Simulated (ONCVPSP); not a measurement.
**lawrencium (Lr), ONCV: configuration errors across variants**

* Element: Lr (Z = 103)
* Generator: ONCVPSP 4.0.1
* Type: optimised norm-conserving Vanderbilt (ONCV)
* Functional: PBE
* Relativity: fully relativistic
* Frozen core: [Xe] 4f14 5d10 6s2
* Valence charge: 23
* Reference configuration: 5f14 6p6 7s1.5 7p1.5
* Partial waves: 7s: rc 2.80 bohr, ncon 4, nbas 8, qcut 2.3 1/bohr, 1 projector; 6p+7p: rc 2.65 bohr, ncon 5, nbas 8, qcut 5 1/bohr, 2 projectors; d scattering state at 0.32 Ha: rc 2.55 bohr, ncon 3, nbas 6, qcut 3.3 1/bohr, 2 projectors, debl 2.6 Ha; 5f: rc 0.95 bohr, ncon 3, nbas 6, qcut 12.8 1/bohr, 2 projectors, debl 0.5 Ha
* Local potential: polynomial inside 0.85 bohr (lpopt 5, dvloc0 0 Ha)
* Core correction: Teter function, fcfact 5, rcfact 1.8

Open shells are filled in proportion to 2j + 1.

In the d channel the program set the typed energies aside and used 0.050, 2.650 Ha (j = l + 1/2; the other j can differ). In the f channel the program set the typed energies aside and used -0.502, 0.250 Ha (j = l + 1/2; the other j can differ).

All-electron excitation energies from the reference (eV): (1) 5f14 6p6 7s2 7p1 -2.303; (2) 5f14 6p6 7s2 7p0 1.705; (3) 5f14 6p6 7s1 7p0 16.524.

4 further variants failed, have other tests or too few solved ones, and are left out.

A true bound ghost makes a file unfit for plane-wave use even where its test errors are small: the radial tests pick states by their node count and pass the ghost by.

Errors AE − PS in meV (a dash: test not solved or not reliable):

| change | (1) | (2) | (3) | bound ghosts | GHOST(+) flags above zero |
| --- | --- | --- | --- | --- | --- |
| base | -1.4 | -4.3 | +6.4 | s, p3/2, d5/2, p1/2, d3/2 | none |
| s: qcut 1.5; p: qcut 3.2; d: qcut 2.1; f: qcut 8.1 | -1.0 | -3.6 | +9.0 | s, p3/2, d5/2, f7/2, p1/2, d3/2, f5/2 | f7/2, f5/2 |
| s: qcut 2.2; p: qcut 4.7; d: qcut 3.1; f: qcut 12.1 | -1.4 | -4.2 | +6.7 | s, p3/2, d5/2, p1/2, d3/2 | f7/2, f5/2 |

(1) Give the same row for: s: qcut 1.7; p: qcut 3.8; d: qcut 2.5; f: qcut 9.7.

Answers

(1) -1.1, -3.8, +8.5; bound ghosts: s, p3/2, d5/2, f7/2, p1/2, d3/2, f5/2; GHOST(+) flags above zero: f7/2, f5/2.

Cost: 4 timed runs behind this took 7.8 to 8.4 s of wall time each, on one thread (processor not recorded).
